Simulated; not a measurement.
Values are calculated unless marked as measured or tabulated.
Kr XXX, configuration [He] 2s2 2p3 (the NIST ground configuration).

Level of theory: Dirac Kohn-Sham, BLYP, spin-unpolarised, spherical densities, point nucleus; open shells fill j = l - 1/2 first (a radial shooting solver on a logarithmic mesh with Libxc functionals).

Energy parts (eV):
total: -54084.068
kinetic: 56017.339
electron-nucleus: -114219.500
Hartree: 5314.049
exchange-correlation: -1195.957

Orbitals (lengths in bohr, moments of r in powers of bohr; <r^-3> diverges for s and p1/2; r(90%) holds 90 % of the orbital's charge):
[
 {"orbital": "1s1/2", "occ.": "2", "eigenvalue (eV)": "-16049.38", "r(90%)": "0.0739", "<r>": "0.04137", "<r^-3>": "-", "<r^2>": "0.002303"},
 {"orbital": "2s1/2", "occ.": "2", "eigenvalue (eV)": "-3489.281", "r(90%)": "0.268", "<r>": "0.1745", "<r^-3>": "-", "<r^2>": "0.03573"},
 {"orbital": "2p1/2", "occ.": "2", "eigenvalue (eV)": "-3363.954", "r(90%)": "0.240", "<r>": "0.1481", "<r^-3>": "-", "<r^2>": "0.02663"},
 {"orbital": "2p3/2", "occ.": "1", "eigenvalue (eV)": "-3302.676", "r(90%)": "0.244", "<r>": "0.1516", "<r^-3>": "1609", "<r^2>": "0.02779"},
 {"orbital": "3s1/2", "occ.": "0", "eigenvalue (eV)": "-1461.824", "r(90%)": "0.606", "<r>": "0.4191", "<r^-3>": "-", "<r^2>": "0.1994"},
 {"orbital": "3p1/2", "occ.": "0", "eigenvalue (eV)": "-1418.150", "r(90%)": "0.588", "<r>": "0.3976", "<r^-3>": "-", "<r^2>": "0.1821"},
 {"orbital": "3p3/2", "occ.": "0", "eigenvalue (eV)": "-1402.388", "r(90%)": "0.595", "<r>": "0.4028", "<r^-3>": "417.8", "<r^2>": "0.1868"}
]

The highest occupied level is 2p3/2 at -3302.7 eV. For comparison, the ionisation energy in NIST's Atomic Spectra Database is 3380 eV (semi-empirical). In exact Kohn-Sham theory the highest level is minus the ionisation energy, but local and semilocal functionals leave it too shallow, through self-interaction and a potential that decays too fast; potentials with the right tail come closer. Summed over all electrons, <r^2> = 0.1571 bohr^2, which gives a Langevin (diamagnetic) susceptibility term of -0.124 x 10^-6 cm^3/mol. The density falls to 0.001 e/bohr^3 at r = 0.60 bohr.

Beside tabulated values, note that spin-unpolarised runs miss the spin-polarisation part of the exchange energy of open shells.

Timing: the run behind this took 0.03 s of wall time on one thread (processor not recorded).
